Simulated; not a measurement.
`B[SiH2][SiH2]Cl` + `N[SiH3]` → `B[SiH2]N[SiH3]` + `[SiH3]Cl`  (cleavage of the Si–Si bond)

Isolated molecules relaxed with PBE0-D4/def2-TZVP; ΔE leaves out vibrations. CCSD(T)/CBS adds triple-zeta CCSD(T) − MP2 to the extrapolated MP2 energy (def2 sets, frozen cores). This one scheme is used for every species. DFT in def2-TZVPP. One conformer a species, not always the lowest. Close contacts that the SMILES don't draw, and that count in the energies: Cl···B 2.28 Å in `B[SiH2][SiH2]Cl`.

`B[SiH2][SiH2]Cl`:

Z-matrix (Å, degrees):
```
B
Cl 1 2.279
Si 1 2.030 2 93.9
H 1 1.195 2 98.6 3 121.6
H 1 1.196 2 98.0 3 -118.0
Si 2 2.142 1 86.0 3 13.8
H 3 1.489 1 117.9 2 98.4
H 3 1.488 1 118.5 2 -127.0
H 6 1.485 2 105.1 1 108.0
H 6 1.485 2 105.6 1 -137.3
```

`N[SiH3]`:

```xyz
7

N    -0.904    0.557   -0.097
Si    0.599   -0.253    0.110
H    -1.703    0.271    0.445
H    -1.187    0.854   -1.017
H     0.884   -0.320    1.567
H     0.668   -1.648   -0.421
H     1.644    0.538   -0.588
```

`B[SiH2]N[SiH3]`:

Z-matrix (Å, degrees):
```
Si
N 1 1.733
B 1 2.003 2 113.1
H 1 1.490 2 107.6 3 124.8
H 1 1.502 2 113.1 3 -118.8
Si 2 1.725 1 128.4 3 -160.0
H 2 1.010 1 115.0 3 29.2
H 3 1.196 1 119.8 2 167.5
H 3 1.198 1 123.0 2 -15.5
H 6 1.491 2 113.5 1 -97.9
H 6 1.485 2 107.3 1 21.7
H 6 1.488 2 110.2 1 141.7
```

`[SiH3]Cl`:

```xyz
5

Si   -0.113    0.058   -0.020
Cl    1.687   -0.876    0.302
H    -0.436    0.879    1.170
H    -1.150   -0.977   -0.230
H     0.011    0.916   -1.221
```

| species | ωB97M-V energy (Eh) |
| --- | --- |
| `B[SiH2][SiH2]Cl` | -1067.58777 |
| `N[SiH3]` | -347.24427 |
| `B[SiH2]N[SiH3]` | -663.34835 |
| `[SiH3]Cl` | -751.50251 |

Question: Work out ΔE.

Answer: ΔE = (-663.34835) + (-751.50251) − (-1067.58777) − (-347.24427) = -0.01882 Eh = -49.4 kJ/mol. CCSD(T)/CBS gives -52.6 kJ/mol.

Largest T1 diagnostic among the species: 0.012.

From BLYP to BHLYP (50 % exact exchange), in def2-TZVPP and without D4, ΔE moves by −21.3 kJ/mol. Leaving LDA and LC-ωPBE aside and taking each functional with its dispersion term where it has one, the values, not all of them listed here, spread over 50.7 kJ/mol, from BHLYP-D4 to PBE-D4. LDA lies +17.6 kJ/mol from PBE without D4. The D4 term adds +5.6 kJ/mol with B3LYP and +2.6 kJ/mol with PBE0; it sums over pairs of atoms, weighted by their polarisabilities, and B3LYP, whose exchange is more repulsive, gets the larger term.

B3LYP here is the variant with VWN-RPA as its local correlation; programs differ in this.

Wall times of runs on species here (5 to 12 atoms): PBE-D4/def2-TZVPP single point (4 runs), 0.65 to 4.3 s each; PBE0-D4/def2-TZVPP single point (4 runs), 0.6 to 5.5 s each; LC-wPBE/def2-TZVPP single point (3 runs), 0.7 to 4.6 s each; wB97M-V/def2-TZVPP single point (4 runs), 2.3 to 21 s each; PBE0-D4/def2-TZVP relaxation (4 runs), 4 to 78 s each; PBE0-D4/def2-TZVP vibrational analysis (4 runs), 13 s to 3.5 min each. They ran on 2 to 4 threads of Arm Neoverse V1 or Arm Neoverse V2 (where recorded). Some hosts were shared, so the times are rough. The program was a development build.
